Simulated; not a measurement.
Program: an electronic-structure code.

input.yaml

```yaml
crystal:
  periodic: [false, false, false]
  atoms:
    - { symbol: Zr, position_ang: [-0.087706, -0.099481, 0.012535] }
    - { symbol: Cl, position_ang: [0.184027, 0.447445, 2.32179] }
    - { symbol: O, position_ang: [1.636583, -0.28492, -0.788936] }
    - { symbol: H, position_ang: [2.465952, -0.390671, -1.251794] }
    - { symbol: O, position_ang: [-1.058036, 1.3035, -0.847757] }
    - { symbol: H, position_ang: [-1.537182, 1.968512, -1.339176] }
    - { symbol: O, position_ang: [-1.052807, -1.741926, -0.129801] }
    - { symbol: H, position_ang: [-1.529535, -2.556715, -0.278782] }
    - { symbol: H, position_ang: [-0.113298, -0.294243, 5.809421] }
magnetization:
  spin_polarized: true
  initial_magnetization: 1
basis:
  gaussian: { orbitals: def2-SVP }
hamiltonian:
  xc: pbe0
neb:
  order_check: false
  images: 7
  f_tol: 0.03
  max_iterations: 8
  final_atoms:
    - { symbol: Zr, position_ang: [-0.17498036, -0.28262714, -0.62207433] }
    - { symbol: Cl, position_ang: [0.01489173, 0.06869662, 3.12927524] }
    - { symbol: O, position_ang: [1.74805364, -0.3085015, -0.72587241] }
    - { symbol: H, position_ang: [2.70279047, -0.33489338, -0.74563813] }
    - { symbol: O, position_ang: [-1.1164519, 1.39360655, -0.73773368] }
    - { symbol: H, position_ang: [-1.60157112, 2.21615496, -0.76404593] }
    - { symbol: O, position_ang: [-1.14658938, -1.91583538, -0.31162527] }
    - { symbol: H, position_ang: [-1.62319239, -2.72154855, -0.12105573] }
    - { symbol: H, position_ang: [0.10504731, 0.23644882, 4.40627023] }
  initial_path:
    images:
      - { positions_ang: [[-0.087706, -0.099481, 0.012535], [0.184027, 0.447445, 2.32179], [1.636583, -0.28492, -0.788936], [2.465952, -0.390671, -1.251794], [-1.058036, 1.3035, -0.847757], [-1.537182, 1.968512, -1.339176], [-1.052807, -1.741926, -0.129801], [-1.529535, -2.556715, -0.278782], [-0.113298, -0.294243, 5.809421]] }
      - { positions_ang: [[-0.06610972, -0.0747027, 0.00925594], [0.13851781, 0.33714495, 2.43369472], [1.7148954, -0.21192106, -0.76476044], [2.41709535, -0.52895739, -1.14060739], [-1.03977783, 1.39825593, -0.80899907], [-1.6383823, 1.83809305, -1.23273687], [-1.0319212, -1.73035201, -0.26852067], [-1.50234263, -2.45793538, -0.18674271], [-0.08397688, -0.21812439, 5.46691649]] }
      - { positions_ang: [[-0.04451344, -0.04992439, 0.00597689], [0.09300862, 0.2268449, 2.54559945], [1.79320779, -0.13892213, -0.74058489], [2.36823869, -0.66724378, -1.02942077], [-1.02151965, 1.49301186, -0.77024114], [-1.7395826, 1.70767409, -1.12629775], [-1.01103541, -1.71877802, -0.40724034], [-1.47515025, -2.35915576, -0.09470343], [-0.05465576, -0.14200578, 5.12441197]] }
      - { positions_ang: [[-0.02291716, -0.02514609, 0.00269783], [0.04749944, 0.11654485, 2.65750417], [1.87152019, -0.06592319, -0.71640933], [2.31938204, -0.80553017, -0.91823416], [-1.00326148, 1.58776779, -0.7314832], [-1.8407829, 1.57725514, -1.01985862], [-0.99014961, -1.70720403, -0.54596001], [-1.44795788, -2.26037614, -0.00266414], [-0.02533464, -0.06588716, 4.78190746]] }
      - { positions_ang: [[-0.00132088, -0.00036779, -0.00058123], [0.00199025, 0.0062448, 2.7694089], [1.94983258, 0.00707575, -0.69223378], [2.27052539, -0.94381656, -0.80704755], [-0.9850033, 1.68252372, -0.69272527], [-1.94198321, 1.44683618, -0.91341949], [-0.96926381, -1.69563003, -0.68467968], [-1.4207655, -2.16159652, 0.08937515], [0.00398649, 0.01023145, 4.43940295]] }
      - { positions_ang: [[-0.04473575, -0.07093262, -0.1559545], [0.00521562, 0.02185775, 2.85937548], [1.89938785, -0.07181856, -0.70064344], [2.37859166, -0.79158577, -0.79169519], [-1.01786545, 1.61029443, -0.70397737], [-1.85688018, 1.63916588, -0.8760761], [-1.01359521, -1.75068137, -0.59141608], [-1.47137222, -2.30158452, 0.03676743], [0.02925169, 0.06678579, 4.43111977]] }
      - { positions_ang: [[-0.08815062, -0.14149746, -0.31132778], [0.00844099, 0.03747071, 2.94934207], [1.84894311, -0.15071287, -0.70905309], [2.48665793, -0.63935497, -0.77634284], [-1.0507276, 1.53806513, -0.71522948], [-1.77177716, 1.83149557, -0.83873271], [-1.0579266, -1.80573271, -0.49815247], [-1.52197895, -2.44157253, -0.01584029], [0.0545169, 0.12334013, 4.42283659]] }
      - { positions_ang: [[-0.13156549, -0.2120623, -0.46670105], [0.01166636, 0.05308367, 3.03930865], [1.79849838, -0.22960719, -0.71746275], [2.5947242, -0.48712418, -0.76099048], [-1.08358975, 1.46583584, -0.72648158], [-1.68667414, 2.02382527, -0.80138932], [-1.10225799, -1.86078404, -0.40488887], [-1.57258567, -2.58156054, -0.06844801], [0.07978211, 0.17989448, 4.41455341]] }
      - { positions_ang: [[-0.17498036, -0.28262714, -0.62207433], [0.01489173, 0.06869662, 3.12927524], [1.74805364, -0.3085015, -0.72587241], [2.70279047, -0.33489338, -0.74563813], [-1.1164519, 1.39360655, -0.73773368], [-1.60157112, 2.21615496, -0.76404593], [-1.14658938, -1.91583538, -0.31162527], [-1.62319239, -2.72154855, -0.12105573], [0.10504731, 0.23644882, 4.40627023]] }
  spring: -5.0
```

Run as:

```bash
$ dft run input.yaml --threads 4 --pin off --max-ram 5120MiB --backend cpu --events-out ev --progress --plain --runs-dir out
```

Does this input run?

The program refused the input.

```
Error: invalid value for `neb.spring`: must be finite and > 0; got -5 eV/Å²
```

Time and hardware: the PBE0/def2-SVP path search behind this (9 atoms in its input) lasted 0.03 s of wall time on 4 threads of Arm Neoverse V2. The host was shared, and the program was a development build.
